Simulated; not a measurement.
Starting geometry of a relaxation: [H6NSi2]−, multiplicity 1.

```xyz
9

Si     1.5328    -0.1938     0.0348
N     -0.0354    -0.2168    -0.6200
Si    -1.5399     0.1779    -0.1088
H      2.4292    -0.9720    -0.8881
H      2.2760     1.1554     0.1460
H      1.7813    -0.7944     1.3487
H     -2.1505    -0.6712     0.9753
H     -2.4598    -0.0120    -1.2788
H     -1.8336     1.5269     0.3908
```
Charge -1, spin multiplicity 1.

Level of theory: PBE0/def2-TZVPD, unrestricted as run.

After 11 energy evaluations the energy has fallen by 15.12 kJ/mol and the intended bonds are there. The end point (Cs): minimum.

Final geometry:
Distances (Å): Si1–N2 1.643, Si1–H4 1.513, Si1–H5 1.521, Si1–H6 1.521, N2–Si3 1.643, Si3–H7 1.521, Si3–H8 1.513, Si3–H9 1.521; angles (°): N2–Si1–H4 113.4, N2–Si1–H5 117.3, N2–Si1–H6 117.3, H4–Si1–H5 102.4, H4–Si1–H6 102.4, H5–Si1–H6 101.9, Si1–N2–Si3 142.1, N2–Si3–H7 117.3, N2–Si3–H8 113.4, N2–Si3–H9 117.3, H7–Si3–H8 102.5, H7–Si3–H9 101.9, H8–Si3–H9 102.4.

No other multiplicity that converged ends lower. At the end point <S²> = 0.00. Bonds are judged by distance (1.2 times the sum of covalent radii, 1.32 for bridging hydrogen, 1.5 where pieces are held stiffly; atoms across a flat four-ring of two O, N, S or halogen bridges, and doubly bridged s-block atoms, are not joined).
